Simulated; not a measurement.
Input:

Input:
```yaml
crystal:
  periodic: [false, false, false]
  atoms:
    - {symbol: B, position_ang: [-0.63828070, 0.19445736, 0.00069969]}
    - {symbol: N, position_ang: [0.63078365, -0.32099861, -0.00354644]}
    - {symbol: H, position_ang: [-1.61807449, -0.55359993, -0.02141969]}
    - {symbol: H, position_ang: [-0.93312821, 1.40011256, 0.02575142]}
    - {symbol: H, position_ang: [1.32712062, 0.42819083, 0.01699493]}
basis:
  gaussian:
    orbitals: def2-TZVPD
hamiltonian:
  xc: {name: PBE0}
total_charge: -1
output: {forces: true}
```

Task: Predict the final energy.

Result: -81.34288 Eh (PBE0/def2-TZVPD). The basis has 101 functions.
